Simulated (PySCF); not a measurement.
A computed series M(Cp)3

Computed with PySCF 2.14.0, r2SCAN, def2-SVP on the ligands, density fitting, scalar-relativistic core potentials, no spin-orbit coupling, vacuum. Each member is relaxed from one template within its symmetry. Distances are means of the shortest metal–ligand contacts, charges and spins Mulliken's; removal energies are rigid, with the ligand's formal charge and no counterpoise, so too large; for an anion taken off a cation in vacuum most of it is the attraction of opposite charges, and multiply charged cations can part far more cheaply with an electron moved from ligand to metal. lcecp potentials hold a fixed number of 4f electrons in the core, out of states, spins and gaps. Ligands: Cp cyclopentadienyl.

| metal | basis on the metal | point group | M–Cp (Å) | charge on M (e) | removal of one Cp (eV) | unstable modes (below −25 cm⁻¹) |
| --- | --- | --- | --- | --- | --- | --- |
| Eu | lcecp-1-SVP with ECP52 | C3h | 2.740 | 0.72 | 7.83 | not given |
| Lu | lcecp-1-SVP with ECP60 | C3h | 2.643 | 0.60 | 8.01 | not given |

Task: What does the calculation give for Yb, lcecp-1-SVP with ECP59?

Result: point group: C3h, M–Cp (Å): 2.651, charge on M (e): 0.63, removal of one Cp (eV): 7.99, unstable modes (below −25 cm⁻¹): not given.
```xyz
31

Yb    0.0000    0.0000    0.0000
C     2.4236   -1.2209    0.0000
C     2.3808   -0.3906   -1.1467
C     2.3655    0.9647   -0.7079
C     2.3655    0.9647    0.7079
C     2.3808   -0.3906    1.1467
H     2.4564   -2.3098    0.0000
H     2.4155   -0.7277   -2.1854
H     2.3706    1.8436   -1.3539
H     2.3706    1.8436    1.3539
H     2.4155   -0.7277    2.1854
C    -0.1545    2.7093    0.0000
C    -0.8521    2.2572   -1.1467
C    -2.0183    1.5662   -0.7079
C    -2.0183    1.5662    0.7079
C    -0.8521    2.2572    1.1467
H     0.7721    3.2822    0.0000
H    -0.5775    2.4558   -2.1854
H    -2.7818    1.1312   -1.3539
H    -2.7818    1.1312    1.3539
H    -0.5775    2.4558    2.1854
C    -2.2691   -1.4885    0.0000
C    -1.5287   -1.8665   -1.1467
C    -0.3473   -2.5310   -0.7079
C    -0.3473   -2.5310    0.7079
C    -1.5287   -1.8665    1.1467
H    -3.2285   -0.9724    0.0000
H    -1.8380   -1.7280   -2.1854
H     0.4113   -2.9747   -1.3539
H     0.4113   -2.9747    1.3539
H    -1.8380   -1.7280    2.1854
```

From Eu to Lu the M–Cp distance shrinks by 0.10 Å, the lanthanide contraction, and the energy to remove one Cp rises by 0.18 eV.

One start shape was tried for each, so a minimum needn't be the lowest isomer.

Run times: 9 timed runs behind this (inputs of 31 atoms) took 11 s to 6.2 min of wall time each (median 52 s), on 8 threads of Arm Neoverse V1. The hosts were shared with other jobs.
